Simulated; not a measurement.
The numbers below are computed, except where a source is named.
Species: Bk60+. Configuration: [Kr] 4d1. Code: a radial shooting solver on a logarithmic mesh with Libxc functionals. Model: non-relativistic Kohn-Sham, TPSS, spin-polarised, spherical densities, point nucleus; open shells are filled with parallel spins first (spin-orbit coupling, left out, can overturn this in heavy ions); meta-GGA in the generalised Kohn-Sham scheme; relativity is left out, which matters for an element this heavy.

Radial electron density D(r) = 4 pi r^2 rho(r):

r (bohr)  D(r) (e/bohr)   spin D(r)
0.001921          21.11  -0.0000672
0.002165          25.60  -0.0000813
0.002442          30.84  -0.0000977
0.002753          36.92   -0.000116
0.003104          43.86   -0.000138
0.003472          51.11   -0.000159
0.003914          59.66   -0.000183
0.004413          68.90   -0.000208
0.004976          78.63   -0.000229
0.00561           88.54   -0.000243
0.006326          98.25   -0.000242
0.007132          107.3   -0.000210
0.008042          115.1   -0.000123
0.009067          121.1   0.0000679
0.01022           125.0    0.000448
0.01153           126.5     0.00117
0.01289           126.0     0.00240
0.01454           123.7     0.00477
0.01639           120.7     0.00903
0.01848           118.4      0.0166
0.02083           118.4      0.0296
0.02349           122.0      0.0518
0.02649           129.8      0.0884
0.02986           141.6       0.147
0.03367           155.4       0.238
0.03796           168.2       0.372
0.04246           176.3       0.546
0.04788           178.3       0.791
0.05398           172.7        1.09
0.06086           161.8        1.42
0.06862           150.3        1.73
0.07737           143.9        1.94
0.08724           145.7        1.95
0.09836           154.2        1.70
0.1109            162.8        1.19
0.125             162.5       0.564
0.141             147.6      0.0778
0.1577            121.9      0.0322
0.1778            90.35       0.625
0.2005            65.34        1.84
0.226             52.94        3.30
0.2548            50.40        4.42
0.2873            49.34        4.70
0.324             43.01        4.06
0.3653            31.14        2.86
0.4118            18.10        1.63
0.4643            8.271       0.744
0.5194            3.157       0.287
0.5856           0.8578      0.0804
0.6603           0.1709      0.0168
0.7444          0.02417     0.00253
0.8394         0.002335    0.000265
0.9464        0.0001477   0.0000184

D(r) has 3 maxima, at r = 0.0117, 0.0464, 0.117 bohr, and minima at 0.0197, 0.0799 bohr, inside which lie 1.90, 11.27 electrons.

Timing: the run behind this needed 0.17 s of wall time on one thread (processor not recorded).
